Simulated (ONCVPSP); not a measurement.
Pseudopotential generation for bismuth (Bi): ONCV, PBE, non-relativistic.

| Property | Result |
| --- | --- |
| Element | bismuth (Bi) |
| Generator | ONCVPSP 4.0.1 |
| Type | optimised norm-conserving Vanderbilt (ONCV) |
| Functional | PBE |
| Relativity | non-relativistic |
| Frozen core | [Xe] 4f14 |
| Valence charge | 15 |
| Reference configuration | 5d10 6s2 6p3 |
| Partial waves | 6s: rc 1.70 bohr, ncon 4, nbas 8, qcut 3.1 1/bohr, 1 projector; 6p: rc 2.65 bohr, ncon 4, nbas 8, qcut 3.2 1/bohr, 1 projector; 5d: rc 1.55 bohr, ncon 3, nbas 8, qcut 8.8 1/bohr, 2 projectors, debl 1.3 Ha; f scattering state at 0.02 Ha: rc 2.60 bohr, ncon 4, nbas 9, qcut 4.9 1/bohr, 1 projector |
| Local potential | polynomial inside 1.50 bohr (lpopt 5, dvloc0 0 Ha) |
| Core correction | Teter function, fcfact 5.75, rcfact 1.8 |

All-electron outer shells of the reference configuration (PBE, non-relativistic, ld1.x):

```csv
shell,level (eV),outermost node (bohr),outermost maximum (bohr)
5s,-125.52,0.49,0.86
5p,-89.60,0.50,0.90
5d,-30.93,0.51,1.03
6s,-11.35,1.10,2.10
6p,-4.74,1.19,2.54
```

Question: Is a potential produced?

Answer: No. ONCVPSP 4.0.1 stopped with "optimize: ERROR ps0norm > uunorm, code will stop": the continuity conditions at rc already need more norm inside rc than the all-electron wave has, so norm conservation cannot be met. It happened in the s channel.

The ONCVPSP run behind this lasted 0.21 s of wall time on one thread (processor not recorded).
